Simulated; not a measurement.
CoCl(CO)4 (CoC4ClO4), relaxed as a triplet with UKS r2SCAN-D4/def2-SVP, starting from the r2SCAN-D4/def2-SVP geometry of the neutral singlet. Force threshold 0.02 eV/Å.

At r2SCAN-D4/def2-SVP a singlet of charge 0 lies 0.76 eV below the triplet, each at its own geometry.

Start:

```xyz
10

Co    0.0362   -0.0554   -0.0507
Cl    1.0113   -1.5845   -1.4305
C    -0.7119    1.1202    1.0090
O    -1.2010    1.8893    1.7021
C    -1.5177   -0.6484   -0.7685
O    -2.4611   -1.0674   -1.2596
C     1.0281    1.1520   -0.9668
O     1.6786    1.8620   -1.5829
C     0.8116   -1.0109    1.2786
O     1.3260   -1.6569    2.0691
```

(1) Estimate the energy that the relaxation releases and the steps that it takes.

(2) Does the start keep its bonding and symmetry?

(3) Predict the relaxed structure.

## Answers

(1) 25.8 kcal/mol, in 17 steps; 1.9 min on 4 threads of Arm Neoverse V1 on a shared host. No frequencies were taken in this run, so the end may be a saddle point.

(2) By distances, no bond broke or formed. The bond that changes most is Co1–C7, from 1.81 to 1.99 Å (atoms count from 1). Point group C3v at the start, C2v at the end, both within 0.05 Å; within 0.015 Å the end is Cs.

(3) 
```xyz
10

Co    0.1233   -0.0411   -0.0276
Cl    2.3140   -0.7757   -0.5234
C    -0.4624    1.2582    1.1660
O    -0.8206    2.0574    1.9004
C    -1.5065   -0.6005   -0.7231
O    -2.5076   -0.9465   -1.1523
C     0.6747    1.1638   -1.5174
O     1.0993    1.7914   -2.3664
C     0.4052   -1.5242    1.2748
O     0.6807   -2.3828    1.9690
```
Bond lengths: 4 × C–Co 1.86 to 1.99 Å; 4 × C–O 1.14 Å; 1 × Cl–Co 2.36 Å.
